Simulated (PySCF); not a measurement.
Isomers of C5H14OSi2, one GFN2-xTB conformer each. Single-point energies are computed at PBE0/pcSseg-1 (PySCF, gas phase, no added dispersion term), electronic only.

```csv
SMILES,GFN2-xTB relative energy (kJ/mol)
CC/C(=C\[SiH3])[Si@@H](C)O,247.2
CCC[C@@H]1C[SiH2]O[SiH2]1,0.0
CCO[Si@H](C)/C=C\[SiH3],277.1
C[SiH2]CC(=O)CC[SiH3],306.8
C[SiH2]CCC(=O)C[SiH3],307.0
C=CC[Si](C)(C)O[SiH3],107.5
[SiH3]C[C@@H]1COCC[SiH2]1,295.6
C/C=C\C[SiH2]CO[SiH3],232.8
```

Conformers: `[CH3:1][CH2:2]/[C:3](=[CH:4]\[SiH3:5])[Si@@H:6]([CH3:7])[OH:8]` with C1–C2–C3–C4 111°, C2–C3–Si6–C7 104°, C3–Si6–O8–H -57°; `[CH3:1][CH2:2][CH2:3][C@@H:4]1[CH2:5][SiH2:6][O:7][SiH2:8]1` with C1–C2–C3–C4 -179°, C2–C3–C4–C5 -175°, C3–C4–C5–Si6 -158°, C4–C5–Si6–O7 24°, C5–Si6–O7–Si8 -7°, Si6–O7–Si8–C4 -9°; `[CH3:1][CH2:2][O:3][Si@H:4]([CH3:5])/[CH:6]=[CH:7]\[SiH3:8]` with C1–C2–O3–Si4 -167°, C2–O3–Si4–C5 176°, O3–Si4–C6–C7 37°; `[CH3:1][SiH2:2][CH2:3][C:4](=[O:5])[CH2:6][CH2:7][SiH3:8]` with C1–Si2–C3–C4 64°, Si2–C3–C4–O5 -84°, C3–C4–C6–C7 -165°, C4–C6–C7–Si8 66°; `[CH3:1][SiH2:2][CH2:3][CH2:4][C:5](=[O:6])[CH2:7][SiH3:8]` with C1–Si2–C3–C4 -145°, Si2–C3–C4–C5 -46°, C3–C4–C5–O6 22°, C4–C5–C7–Si8 172°; `[CH2:1]=[CH:2][CH2:3][Si:4]([CH3:5])([CH3:6])[O:7][SiH3:8]` with C1–C2–C3–Si4 -107°, C2–C3–Si4–C5 -75°, C3–Si4–O7–Si8 -18°; `[SiH3:1][CH2:2][C@@H:3]1[CH2:4][O:5][CH2:6][CH2:7][SiH2:8]1` with Si1–C2–C3–C4 -168°, C2–C3–C4–O5 177°, C3–C4–O5–C6 74°, C4–O5–C6–C7 -72°, O5–C6–C7–Si8 55°; `[CH3:1]/[CH:2]=[CH:3]\[CH2:4][SiH2:5][CH2:6][O:7][SiH3:8]` with C2–C3–C4–Si5 96°, C3–C4–Si5–C6 -58°, C4–Si5–C6–O7 180°, Si5–C6–O7–Si8 180°.

Question: What does PBE0/pcSseg-1 give for the same structures?

Answer: 
```json
{"SMILES": "CCC[C@@H]1C[SiH2]O[SiH2]1", "PBE0/pcSseg-1 E (Eh)": "-852.62420", "PBE0/pcSseg-1 (kJ/mol)": "0.0", "GFN2-xTB (kJ/mol)": "0.0", "point group": "C1"}
{"SMILES": "C=CC[Si](C)(C)O[SiH3]", "PBE0/pcSseg-1 E (Eh)": "-852.62409", "PBE0/pcSseg-1 (kJ/mol)": "0.3", "GFN2-xTB (kJ/mol)": "107.5", "point group": "C1"}
{"SMILES": "CC/C(=C\\[SiH3])[Si@@H](C)O", "PBE0/pcSseg-1 E (Eh)": "-852.56843", "PBE0/pcSseg-1 (kJ/mol)": "146.4", "GFN2-xTB (kJ/mol)": "247.2", "point group": "C1"}
{"SMILES": "CCO[Si@H](C)/C=C\\[SiH3]", "PBE0/pcSseg-1 E (Eh)": "-852.55460", "PBE0/pcSseg-1 (kJ/mol)": "182.7", "GFN2-xTB (kJ/mol)": "277.1", "point group": "C1"}
{"SMILES": "C[SiH2]CC(=O)CC[SiH3]", "PBE0/pcSseg-1 E (Eh)": "-852.55102", "PBE0/pcSseg-1 (kJ/mol)": "192.1", "GFN2-xTB (kJ/mol)": "306.8", "point group": "C1"}
{"SMILES": "C[SiH2]CCC(=O)C[SiH3]", "PBE0/pcSseg-1 E (Eh)": "-852.54537", "PBE0/pcSseg-1 (kJ/mol)": "207.0", "GFN2-xTB (kJ/mol)": "307.0", "point group": "C1"}
{"SMILES": "C/C=C\\C[SiH2]CO[SiH3]", "PBE0/pcSseg-1 E (Eh)": "-852.53094", "PBE0/pcSseg-1 (kJ/mol)": "244.8", "GFN2-xTB (kJ/mol)": "232.8", "point group": "C1"}
{"SMILES": "[SiH3]C[C@@H]1COCC[SiH2]1", "PBE0/pcSseg-1 E (Eh)": "-852.53049", "PBE0/pcSseg-1 (kJ/mol)": "246.0", "GFN2-xTB (kJ/mol)": "295.6", "point group": "C1"}
```

Both levels put the same isomer lowest; measured from each level's own lowest isomer, the values differ by up to 114.7 kJ/mol (C[SiH2]CC(=O)CC[SiH3]: 306.8 against 192.1). As drawn, the lowest has an Si–O bond, which the highest lacks. Neighbours about 10 kJ/mol apart or less (CCC[C@@H]1C[SiH2]O[SiH2]1 and C=CC[Si](C)(C)O[SiH3]; CCO[Si@H](C)/C=C\[SiH3] and C[SiH2]CC(=O)CC[SiH3]; C/C=C\C[SiH2]CO[SiH3] and [SiH3]C[C@@H]1COCC[SiH2]1) can change places with a better method, another conformer or zero-point energy.

Question: Which frontier levels, dipoles and rotational constants go with these structures?

Answer: 
| SMILES | HOMO (eV, PBE0/pcSseg-1) | LUMO (eV) | dipole (D) | A, B, C (MHz) |
| --- | --- | --- | --- | --- |
| CCC[C@@H]1C[SiH2]O[SiH2]1 | -7.97 | 0.39 | 2.01 | 3308, 722.5, 621.6 |
| C=CC[Si](C)(C)O[SiH3] | -6.97 | 0.34 | 0.67 | 1414, 1156, 829.1 |
| CC/C(=C\[SiH3])[Si@@H](C)O | -7.55 | -0.78 | 1.19 | 1740, 823.4, 668.8 |
| CCO[Si@H](C)/C=C\[SiH3] | -7.77 | -0.93 | 0.84 | 1297, 1170, 778.0 |
| C[SiH2]CC(=O)CC[SiH3] | -7.23 | -0.53 | 2.34 | 1950, 828.9, 719.4 |
| C[SiH2]CCC(=O)C[SiH3] | -7.54 | -0.89 | 3.27 | 3567, 601.8, 534.8 |
| C/C=C\C[SiH2]CO[SiH3] | -6.81 | 0.26 | 1.47 | 2221, 604.1, 506.8 |
| [SiH3]C[C@@H]1COCC[SiH2]1 | -7.24 | 0.56 | 0.84 | 2803, 791.3, 657.9 |

Question: As an exercise, what shares would exp(−E/RT) give at 500 K from these electronic energies alone (no entropy, no degeneracies)?

Answer: RT = 4.157 kJ/mol: CCC[C@@H]1C[SiH2]O[SiH2]1 51.8 %, C=CC[Si](C)(C)O[SiH3] 48.2 %, CC/C(=C\[SiH3])[Si@@H](C)O under 0.1 %, CCO[Si@H](C)/C=C\[SiH3] under 0.1 %, C[SiH2]CC(=O)CC[SiH3] under 0.1 %, C[SiH2]CCC(=O)C[SiH3] under 0.1 %, C/C=C\C[SiH2]CO[SiH3] under 0.1 %, [SiH3]C[C@@H]1COCC[SiH2]1 under 0.1 %.

Timing: 8 timed runs behind this (PBE0/pcSseg-1 NMR shielding; inputs of 22 atoms) needed 55 s to 2.9 min of wall time each (median 83 s), on one thread of various Arm Neoverse and Intel Xeon processors. The hosts were shared with other jobs.
